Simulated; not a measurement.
Values are calculated unless marked as measured or tabulated.
All-electron atom: Sr4+ in [Ar] 3d10 4s1.5 4p4 5p0.5 (fractional occupations, a model configuration). Code: a radial shooting solver on a logarithmic mesh with Libxc functionals. Model: scalar-relativistic Kohn-Sham, LDA (Slater exchange, Perdew-Wang correlation), spin-polarised, spherical densities, finite nucleus; open shells are filled with parallel spins first (spin-orbit coupling, left out, can overturn this in heavy ions); Fermi nuclear charge, rms radius 4.224 fm.

Normalised radial functions P(r) = r R(r), r in bohr:

```
   r/bohr * 4p down (the largest magnitude, 0.946, reaches the edge; | marks zero)
 0.005434                             *
 0.007247                             *
 0.009589                             |*
  0.01279                             |*
  0.01692                             |*
  0.02257                             | *
  0.02986                             |   *
  0.03983                             |    *
   0.0527                             |      *
  0.07029                             |       *
    0.093                             |        *
    0.124                             |      *
   0.1641                             | *
   0.2189                        *    |
   0.2896                 *           |
   0.3863               *             |
   0.5111                     *       |
   0.6817                             |     *
    0.902                             |                   *
    1.203                             |                          *
    1.592                             |                       *
    2.123                             |             *
    2.809                             |     *
    3.747                             |*
    4.957                             *
    6.612                             *
    8.748                             *
```

4p down: eigenvalue -66.449 eV, 2 radial nodes at r = 0.181, 0.608 bohr, <r> = 1.43 bohr, 90 % of the charge inside 2.10 bohr.

The calculation behind this needed 0.22 s (wall time) on one thread (processor not recorded).
